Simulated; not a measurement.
Input (r2SCAN/def2-TZVPD):

Input:
```yaml
crystal:
  periodic: [false, false, false]
  atoms:
    - {symbol: Y, position_ang: [0.99262166, -0.38960075, 0.08598495]}
    - {symbol: O, position_ang: [1.90967668, -0.18867272, -1.46047179]}
    - {symbol: Br, position_ang: [-1.54256167, 0.47725174, 0.23801032]}
basis:
  gaussian:
    orbitals: def2-TZVPD
hamiltonian:
  xc: {name: r2SCAN}
magnetization: {spin_polarized: true, initial_magnetization: 2}
```

Output:

```
Functional definition: r2SCAN
integrals: 0.06 GiB planned
940 factors; their error is unknown
mean field: 0.58 GiB planned
mean field evaluation 1: about -73119.1393 eV, gradient 6.2e1 eV
mean field evaluation 2: about -72876.9070 eV, gradient 1.5e2 eV
mean field evaluation 4: about -73131.4683 eV, gradient 3.0e1 eV
mean field evaluation 8: about -73136.2550 eV, gradient 3.2e0 eV
mean field evaluation 16: about -73136.3222 eV, gradient 4.5e-2 eV
mean field evaluation 32: about -73136.3223 eV, gradient 1.9e-5 eV
mean field evaluation 64: about -73136.3214 eV, gradient 3.6e-1 eV
mean field evaluation 96: about -73135.2299 eV, gradient 3.9e0 eV
mean field evaluation 128: about -73135.3309 eV, gradient 1.7e-1 eV
mean field -73136.32226248 eV, -2687.7102695663 hartree, gradient 1.9e-5 eV, S^2 2.006977; 11 other end points of the search recorded, 0 dependent functions left out
reference -73136.32229044 eV, -2687.7102705937 hartree; 28, 26 occupied and 109, 111 virtual orbitals, 940 factors
Total energy: -73136.32229044 eV, -2687.7102705937 hartree
```

This state (charge 0, triplet) is run at the relaxed geometry of the species with charge 0 and multiplicity 1, and is a spin state other than that species' own.
